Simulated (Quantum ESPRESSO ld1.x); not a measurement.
Values are calculated unless marked as measured or tabulated.
The mendelevium ion Md58+, configuration [Kr] 4d7 (the NIST ground configuration).

Level of theory: Dirac Kohn-Sham, relativistic LDA (MacDonald-Vosko exchange, VWN5 correlation), spin-unpolarised, spherical densities, point nucleus; open shells fill j = l - 1/2 first (ld1.x of Quantum ESPRESSO 7.5).

Energy parts (hartree):
part                     energy
total                 -33152.45
kinetic                43845.01
electron-nucleus      -83031.36
Hartree                 6357.29
exchange-correlation    -323.39

Orbitals (lengths in bohr, moments of r in powers of bohr; r(90%) holds 90 % of the orbital's charge):
orbital  occ.  eigenvalue (hartree)  <1/r>  r(90%)  small-component weight
1s1/2       2            -5446.6524  147.2  0.0222                1.59e-01
2s1/2       2            -1150.4356  38.02  0.0778                3.82e-02
2p1/2       2            -1115.8148  37.75  0.0669                3.82e-02
2p3/2       4             -892.9413  25.33  0.0821                3.10e-02
3s1/2       2             -383.0228  13.78   0.187                1.35e-02
3p1/2       2             -367.8407  13.62   0.180                1.34e-02
3p3/2       4             -313.9703  10.32   0.206                1.14e-02
3d3/2       4             -291.8011  10.20   0.183                1.12e-02
3d5/2       6             -281.4146  9.609   0.190                1.07e-02
4s1/2       2             -174.5762  6.391   0.366                5.89e-03
4p1/2       2             -167.7492  6.285   0.364                5.80e-03
4p3/2       4             -150.0482  5.135   0.404                5.08e-03
4d3/2       4             -140.0775  5.013   0.393                4.90e-03
4d5/2       3             -136.6490  4.802   0.403                4.74e-03
5s1/2       0              -98.9672  3.577   0.618                3.13e-03
5p1/2       0              -95.6581  3.517   0.621                3.07e-03
5p3/2       0              -88.0128  3.023   0.674                2.79e-03

The highest occupied level is 4d5/2 at -3718.4 eV. For comparison, the ionisation energy in NIST's Atomic Spectra Database is 3762 eV (theoretical). In exact Kohn-Sham theory the highest level is minus the ionisation energy, but local and semilocal functionals leave it too shallow, through self-interaction and a potential that decays too fast; potentials with the right tail come closer. The density falls to 0.001 e/bohr^3 at r = 0.78 bohr.

Run on one thread of a shared host, so times are rough (Intel(R) Xeon(R) Processor @ 2.60GHz): 0.72 s of CPU time, 0.74 s wall, 38 iterations on 2153 mesh points.

Beside tabulated values, note that spin-unpolarised runs miss the spin-polarisation part of the exchange energy of open shells.
